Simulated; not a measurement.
`O[SiH2]C[SiH](O)O` + `O[SiH](S)Cl` → `O[SiH](O)S[SiH](O)Cl` + `C[SiH2]O`  (ligand exchange at the Si–C bond)

Computed with an electronic-structure code on PBE0-D4/def2-TZVP structures; ΔE is electronic, products minus reactants. CCSD(T)/CBS adds triple-zeta CCSD(T) − MP2 to the extrapolated MP2 energy (def2 sets, frozen cores). This one scheme is used for every species. DFT in def2-TZVPP. B3LYP here is the variant with VWN-RPA as its local correlation; programs differ in this. Each species was taken in one conformer, which may not be the lowest.

`O[SiH2]C[SiH](O)O`:

Cartesian coordinates in Å:
```
O -2.058 0.139 -0.311
Si -0.892 -0.101 -1.477
C 0.704 0.433 -0.705
Si 1.042 -0.275 0.991
O 1.605 0.998 1.869
O -0.294 -0.957 1.651
H -2.974 0.031 -0.569
H -1.240 0.696 -2.687
H -0.850 -1.536 -1.874
H 0.704 1.525 -0.613
H 1.528 0.168 -1.377
H 2.055 -1.359 0.966
H 1.805 0.835 2.792
H -1.136 -0.598 1.344
```

`O[SiH](S)Cl`:

Z-matrix (Å, degrees):
```
Si
S 1 2.127
Cl 1 2.054 2 108.5
O 1 1.628 2 108.5 3 -122.4
H 1 1.471 2 114.2 3 119.7
H 2 1.343 1 93.9 3 -32.2
H 4 0.960 1 118.1 2 53.6
```

`O[SiH](O)S[SiH](O)Cl`:

```xyz
12

O     3.019    0.107   -0.176
Si    1.470   -0.377   -0.265
O     1.305   -1.724    0.640
S     0.220    1.209    0.498
Si   -1.638    0.658   -0.339
O    -2.822    1.542    0.339
Cl   -1.980   -1.364   -0.023
H     3.454    0.062    0.677
H     1.153   -0.584   -1.692
H     0.406   -2.000    0.836
H    -1.732    0.862   -1.792
H    -2.855    1.608    1.296
```

`C[SiH2]O`:

Cartesian coordinates in Å:
```
C -0.225 0.455 1.058
Si -0.133 0.012 -0.750
O 1.222 -0.855 -1.123
H -1.111 1.066 1.252
H 0.655 1.024 1.366
H -0.292 -0.438 1.685
H -0.046 1.236 -1.583
H -1.359 -0.752 -1.123
H 1.288 -1.748 -0.783
```

Is it downhill or uphill in electronic energy at CCSD(T)/CBS, and by how much? (An estimate is asked.)

The program gave: Downhill: ΔE = -12.9 kcal/mol.

What do these levels give: PBE-D4, r2SCAN-D4, PBE0-D4, B3LYP-D4, ωB97M-V, PBE0, HF/def2-TZVPP, SCS-MP2/def2-TZVPP, CCSD/def2-TZVPP, MP2/def2-QZVPP, SCS-MP2/def2-QZVPP, MP2/CBS(def2)? (An estimate is asked.)

The program gave: PBE-D4 -13.4, r2SCAN-D4 -13.6, PBE0-D4 -13.3, B3LYP-D4 -13.2, ωB97M-V -12.3, PBE0 -12.9, HF/def2-TZVPP -13.2, SCS-MP2/def2-TZVPP -12.7, CCSD/def2-TZVPP -11.7, MP2/def2-QZVPP -13.8, SCS-MP2/def2-QZVPP -13.4, MP2/CBS(def2) -14.1 kcal/mol.

Largest T1 diagnostic among the species: 0.012.

The D4 term adds −0.8 kcal/mol with B3LYP and −0.4 kcal/mol with PBE0; it sums over pairs of atoms, weighted by their polarisabilities, and B3LYP, whose exchange is more repulsive, gets the larger term.

Wall-clock times of runs on species here (7 to 14 atoms): PBE0-D4/def2-TZVPP single point (4 runs), 2.1 to 13 s each on 2 threads, plus one NVIDIA H100 GPU for 2 of the runs; r2SCAN-D4/def2-TZVPP single point (4 runs), 2.9 to 15 s each on 2 threads, plus one NVIDIA H100 GPU for 2 of the runs; CCSD(T)/def2-QZVPP single point, 12 s on one NVIDIA H100 GPU, with 2 threads; PBE0-D4/def2-TZVP vibrational analysis (2 runs), 1.8 to 2.1 min each on 2 threads. They ran on AMD EPYC 7R13 or Arm Neoverse V1 (where recorded). Some hosts and some GPUs were shared, so the times are rough. The program was a development build.
